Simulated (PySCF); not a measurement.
Job file and geometry (Å, from GFN2-xTB) of an NMR shielding run on `C=C(C)[C]([GaH2])=C1CC1`, C$_{7}$H$_{11}$Ga, PySCF 2.14.0, density-fitted response routines, GIAO PBE0/pcSseg-1 NMR shielding, non-relativistic, gas phase; density fitting, a coarse starting grid and PySCF grid level 2 are the driver's defaults:

```
$ OMP_NUM_THREADS=1 python probes_run.py task.json out

{"job": {"kind": "nmr", "xc": "PBE0", "basis": "pcSseg-1"}, "charge": 0, "multiplicity": 1}
C      0.124418    -2.375658     1.024442
C     -0.325844    -1.346994     0.308379
C     -1.523623    -1.450551    -0.588148
C      0.371645    -0.058941     0.389869
Ga     1.817974     0.286059     1.752492
C      0.109057     0.979995    -0.390755
C     -0.620261     1.624960    -1.486415
C      0.468893     2.365163    -0.730506
H      0.997000    -2.266914     1.662003
H     -0.342511    -3.346095     0.996756
H     -2.275019    -0.719048    -0.295246
H     -1.239872    -1.242393    -1.618352
H     -1.959365    -2.445015    -0.536454
H      2.544732     1.692315     1.693392
H      2.328599    -0.635604     2.939957
H     -0.416704     1.313761    -2.502274
H     -1.648541     1.919160    -1.324079
H      0.174807     3.163515    -0.061658
H      1.404810     2.551537    -1.240865
```

Task: What does the program print?

Result: 
```
coarse grid: 70872 points
cycle   1  E = -2197.1806203725  dE =  4.791e-01  |g| = 1.017e+00  |ddm| = 4.282e+00
cycle   2  E = -2197.1303385200  dE =  5.028e-02  |g| = 1.173e+00  |ddm| = 1.380e+00
cycle   3  E = -2197.2872781471  dE = -1.569e-01  |g| = 1.011e-01  |ddm| = 8.544e-01
cycle   4  E = -2197.2878989768  dE = -6.208e-04  |g| = 7.117e-02  |ddm| = 1.643e-01
cycle   5  E = -2197.2891818968  dE = -1.283e-03  |g| = 1.048e-02  |ddm| = 8.165e-02
cycle   6  E = -2197.2892066031  dE = -2.471e-05  |g| = 3.459e-03  |ddm| = 1.420e-02
cycle   7  E = -2197.2892095312  dE = -2.928e-06  |g| = 9.132e-04  |ddm| = 3.919e-03
final grid: 150840 points
cycle   8  E = -2197.2892930830  dE =  3.735e-07  |g| = 1.543e-03  |ddm| = 3.417e-03
cycle   9  E = -2197.2892915268  dE =  1.556e-06  |g| = 2.872e-03  |ddm| = 4.268e-03
cycle  10  E = -2197.2892937014  dE = -2.175e-06  |g| = 1.738e-04  |ddm| = 2.835e-03
cycle  11  E = -2197.2892937092  dE = -7.736e-09  |g| = 1.552e-05  |ddm| = 2.387e-04
cycle  12  E = -2197.2892937092  dE = -4.638e-11  |g| = 5.918e-06  |ddm| = 2.661e-05
converged SCF energy = -2197.2892937092

GIAO shielding tensors (ppm)
atom      isotropic    diamagn.    paramagn.     s11        s22        s33       span
  0 C       60.155     254.131    -193.976    -34.638     79.349    135.755    170.393
  1 C       32.494     260.004    -227.510    -84.459     28.710    153.230    237.689
  2 C      164.510     247.970     -83.460    154.009    157.715    181.806     27.797
  3 C       35.670     259.939    -224.269    -38.391      1.709    143.692    182.083
  4 Ga    1196.858    2638.172   -1441.314   1052.642   1104.165   1433.768    381.126
  5 C       38.835     256.916    -218.081    -45.964    -21.458    183.927    229.891
  6 C      176.554     255.267     -78.713    151.445    168.644    209.573     58.128
  7 C      181.370     256.952     -75.581    153.911    167.760    222.439     68.528
  8 H       25.250      33.100      -7.850     21.936     24.563     29.249      7.313
  9 H       26.190      30.756      -4.567     24.043     24.683     29.842      5.799
 10 H       29.606      31.101      -1.495     25.560     29.156     34.101      8.541
 11 H       29.339      31.175      -1.836     24.655     29.450     33.912      9.257
 12 H       29.746      29.504       0.241     25.313     28.750     35.173      9.860
 13 H       25.108      28.749      -3.641     20.166     21.872     33.288     13.122
 14 H       24.519      28.375      -3.855     19.747     20.573     33.238     13.491
 15 H       30.204      30.881      -0.678     25.714     26.647     38.249     12.535
 16 H       30.144      30.871      -0.727     25.652     26.704     38.075     12.423
 17 H       30.434      31.306      -0.872     26.082     26.486     38.735     12.653
 18 H       30.416      31.379      -0.963     26.059     26.394     38.795     12.736
```

Relativistic effects, spin–orbit coupling among them, are left out; they matter for Ga and for the light atoms bonded to it.

Size and cost of the density-fitted run: 215 basis functions, 100 s wall time on 1 thread of an Arm Neoverse N1, shared host; peak memory 1 GiB.
